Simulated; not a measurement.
Values are calculated unless marked as measured or tabulated.
All-electron atom: Fr8+ in [Xe] 4f14 5d10 6s1. Code: a radial shooting solver on a logarithmic mesh with Libxc functionals. Model: scalar-relativistic Kohn-Sham, BLYP, spin-polarised, spherical densities, finite nucleus; open shells are filled with parallel spins first (spin-orbit coupling, left out, can overturn this in heavy ions); Fermi nuclear charge, rms radius 5.6951 fm.

Unscreened Slater integrals over Kohn-Sham orbitals (eV). They are taken over the spin-up orbitals.

\begin{tabular}{lr}
integral & value \\ \hline
F0(6s,6s) & 15.523 \\
F0(6s,5d) & 17.986 \\
G2(6s,5d) & 3.4816 \\
F0(6s,5p) & 18.612 \\
G1(6s,5p) & 1.7539 \\
F0(6s,5s) & 18.963 \\
G0(6s,5s) & 1.0592 \\
F0(5d,5d) & 24.285 \\
F2(5d,5d) & 12.931 \\
F4(5d,5d) & 8.7843 \\
F0(5d,5p) & 26.273 \\
F2(5d,5p) & 13.696 \\
G1(5d,5p) & 16.980 \\
G3(5d,5p) & 10.689 \\
F0(5d,5s) & 27.369 \\
G2(5d,5s) & 11.784 \\
F0(5p,5p) & 29.003 \\
F2(5p,5p) & 15.686 \\
F0(5p,5s) & 30.618 \\
G1(5p,5s) & 20.418 \\
F0(5s,5s) & 32.655 \\
\end{tabular}

Timing: the run behind this took 0.32 s on one thread (processor not recorded).
